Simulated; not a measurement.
A set of 12 reactions (redistribution), with CCSD(T)/CBS values in kJ/mol:

```
                                                                                   reaction      ΔE
                                 `[CH3][Al]([OH])[Br]` + `BOC` → `[CH3][AlH][OH]` + `COBBr`    90.7
    `[SiH3][SnH]([Cl])[Cl]` + `C=C([SiH3])CF` → `C=C([SiH3])C[SiH3]` + `[F][SnH]([Cl])[Cl]`   -95.0
                     `F[Si](F)(F)[SiH](Cl)Cl` + `B1CS1` → `F[Si](F)(F)[SiH2]Cl` + `ClB1CS1`    20.3
             `[AlH2][CH2][GaH2]` + `C[Se]B[SiH3]` → `C[Se][BH][AlH2]` + `[SiH3][CH2][GaH2]`    24.5
                            `CC([SiH3])[TeH]` + `C=C(F)BC` → `C=C(F)B[SiH3]` + `CC(C)[TeH]`    56.7
  `FB(F)C[SiH3]` + `[OH][Sn]([OH])([OH])[Cl]` → `FB(Cl)C[SiH3]` + `[OH][Sn]([OH])([OH])[F]`    95.2
                    `F[CH2][AlH][Br]` + `[OH][Ge][Br]` → `[OH][AlH][CH2]F` + `[Br][Ge][Br]`    -9.1
                    `CC[SiH2][SnH3]` + `F[SiH2][SiH3]` → `F[SiH2][SnH3]` + `CC[SiH2][SiH3]`     5.4
                `C[SiH2]B(C)C` + `O[SiH](O)[SiH2]Cl` → `C[SiH2][SiH](O)O` + `CB(C)[SiH2]Cl`    -7.8
`O[SiH2][SiH]([SiH3])S` + `[F][GeH2][CH2]Cl` → `[F][GeH2][CH2][SiH3]` + `O[SiH2][SiH](S)Cl`  -178.5
 `C#[C][Ti]([Cl])([Cl])[Cl]` + `C[SiH](O)Cl` → `[OH][Ti]([Cl])([Cl])[Cl]` + `C#C[SiH](C)Cl`   -38.0
                 `[CH3][Al]([OH])[Br]` + `OC[SiH2]O` → `[CH3][Al]([OH])[OH]` + `OC[SiH2]Br`    21.7
```

Program: an electronic-structure code. Geometries: PBE0-D4/def2-TZVP. ΔE: electronic, gas phase. CBS: MP2 limit from def2 TZ/QZ plus the TZ coupled-cluster correction, frozen cores. This one scheme is used for every species. DFT in def2-TZVPP. B3LYP here is the variant with VWN-RPA as its local correlation; programs differ in this. def2 core potentials past Kr. For Br, Ga, Ge, Se, Sn, Te, Ti outer-core shells are correlated without core-valence functions, which leaves a few kJ/mol of doubt a bond. Scalar relativity is left out up to krypton. One conformer a species, not always the lowest.

**Question.** Give the mean, mean absolute and largest difference (level minus CCSD(T)/CBS, kJ/mol) for: PBE-D4, r2SCAN-D4, B3LYP-D4, ωB97X-V, B2PLYP, HF/def2-TZVPP, MP2/def2-TZVPP, SCS-MP2/def2-TZVPP, CCSD/def2-TZVPP, HF/def2-QZVPP, MP2/def2-QZVPP, SCS-MP2/def2-QZVPP, HF/CBS(def2), CCSD/CBS(def2). (An estimate is asked.)

**Answer.** The program gave:
| level | mean | mean absolute | largest |
| --- | --- | --- | --- |
| PBE-D4 | -1.2 | 6.7 | 17.7 |
| r2SCAN-D4 | -0.3 | 2.2 | 6.0 |
| B3LYP-D4 | -0.3 | 3.1 | -9.3 |
| ωB97X-V | -0.5 | 3.5 | -11.3 |
| B2PLYP | -0.2 | 2.0 | 5.5 |
| HF/def2-TZVPP | 3.3 | 6.7 | 18.4 |
| MP2/def2-TZVPP | -0.7 | 2.8 | -9.3 |
| SCS-MP2/def2-TZVPP | -0.5 | 1.8 | -5.3 |
| CCSD/def2-TZVPP | 0.5 | 2.5 | 7.1 |
| HF/def2-QZVPP | 2.8 | 6.1 | 16.9 |
| MP2/def2-QZVPP | -1.0 | 3.1 | -11.1 |
| SCS-MP2/def2-QZVPP | -0.7 | 2.0 | -7.1 |
| HF/CBS(def2) | 2.7 | 6.0 | 16.7 |
| CCSD/CBS(def2) | 0.4 | 1.3 | 2.9 |

The largest T1 diagnostic in the set is 0.024, for `[OH][Ti]([Cl])([Cl])[Cl]` (customary mark 0.02).

CCSD(T)/CBS is a level of theory with its own doubt, and the functionals carry their triple-zeta basis error, so these figures describe this set and don't rank the functionals.

Wall-clock times of runs on species here (3 to 16 atoms): PBE-D4/def2-TZVPP single point (47 runs), 0.9 to 8.5 s each on 2 to 4 threads, plus one NVIDIA H100 GPU for 3 of the runs; B3LYP-D4/def2-TZVPP single point (47 runs), 1.2 to 10 s each on 2 to 4 threads, plus one NVIDIA H100 GPU for 3 of the runs; wB97X-V/def2-TZVPP single point (47 runs), 1.7 to 15 s each on 2 to 4 threads, plus one NVIDIA H100 GPU for 3 of the runs; MP2/def2-QZVPP single point (46 runs), 2.5 to 46 s each on 2 to 4 threads, plus one NVIDIA H100 GPU for 4 of the runs; CCSD(T)/def2-TZVPP single point (47 runs), 2.7 s to 16 min each on 2 to 4 threads, plus one NVIDIA H100 GPU for 4 of the runs; CCSD(T)/def2-QZVPP single point, 8.2 min on 2 threads. They ran on various AMD EPYC, Arm Neoverse and Intel Xeon processors (where recorded). Some hosts and some GPUs were shared, and the program was a development build.
